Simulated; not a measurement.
Results of a calculation; reference values are marked as such.
Minus the highest occupied eigenvalue as an estimate of the ionisation energy, Th40+ to Th59+. The LB94 potential has the -1/r tail that LDA and GGA lack but no energy functional. Code: a radial shooting solver on a logarithmic mesh with Libxc functionals. Model: scalar-relativistic Kohn-Sham, LB94 model potential, spin-polarised, spherical densities, finite nucleus; open shells are filled with parallel spins first (spin-orbit coupling, left out, can overturn this in heavy ions); Fermi nuclear charge, rms radius 5.7848 fm.

| species | configuration | HOMO | -e(HOMO) (eV) | <r> (bohr) | IE, NIST (eV) | kind |
|---|---|---|---|---|---|---|
| Th40+ | [Kr] 4d10 4f4 | 4f up | 1813.5 | 0.317 | 1830 | theory |
| Th41+ | [Kr] 4d10 4f3 | 4f up | 1884.2 | 0.314 | 1910 | theory |
| Th42+ | [Kr] 4d10 4f2 | 4f up | 1955.9 | 0.311 | 1980 | theory |
| Th43+ | [Kr] 4d10 4f1 | 4f up | 2028.5 | 0.308 | 2060 | theory |
| Th44+ | [Kr] 4d10 | 4d | 2407.7 | 0.330 | 2390 | theory |
| Th45+ | [Kr] 4d9 | 4d down | 2476.4 | 0.328 | 2455 | theory |
| Th46+ | [Kr] 4d8 | 4d down | 2545.8 | 0.326 | 2524 | theory |
| Th47+ | [Kr] 4d7 | 4d down | 2615.8 | 0.324 | 2598 | theory |
| Th48+ | [Kr] 4d6 | 4d down | 2686.4 | 0.322 | 2669 | theory |
| Th49+ | [Kr] 4d5 | 4d up | 2767.4 | 0.320 | 2737 | theory |
| Th50+ | [Kr] 4d4 | 4d up | 2839.4 | 0.318 | 2864 | theory |
| Th51+ | [Kr] 4d3 | 4d up | 2911.9 | 0.316 | 2935 | theory |
| Th52+ | [Kr] 4d2 | 4d up | 2985.1 | 0.314 | 3013 | theory |
| Th53+ | [Kr] 4d1 | 4d up | 3058.8 | 0.313 | 3086 | theory |
| Th54+ | [Kr] | 4p | 3454.0 | 0.314 | 3375 | theory |
| Th55+ | [Ar] 3d10 4s2 4p5 | 4p down | 3528.0 | 0.313 | 3445 | theory |
| Th56+ | [Ar] 3d10 4s2 4p4 | 4p down | 3602.7 | 0.311 | 3522 | theory |
| Th57+ | [Ar] 3d10 4s2 4p3 | 4p up | 3684.1 | 0.310 | 3593 | theory |
| Th58+ | [Ar] 3d10 4s2 4p2 | 4p up | 3759.5 | 0.309 | 3943 | theory |
| Th59+ | [Ar] 3d10 4s2 4p1 | 4p up | 3835.5 | 0.307 | 4025 | theory |

Reference values: NIST Atomic Spectra Database (exp. = measured, semi-emp. = semi-empirical, theory = theoretical value adopted there). Open shells are spherical and high-spin; term and fine-structure splittings are not resolved. Spin-orbit splitting is averaged out at the scalar-relativistic level.

Timing: 20 timed runs behind this took 0.16 to 0.22 s of wall time each (median 0.19 s), on one thread (processor not recorded).
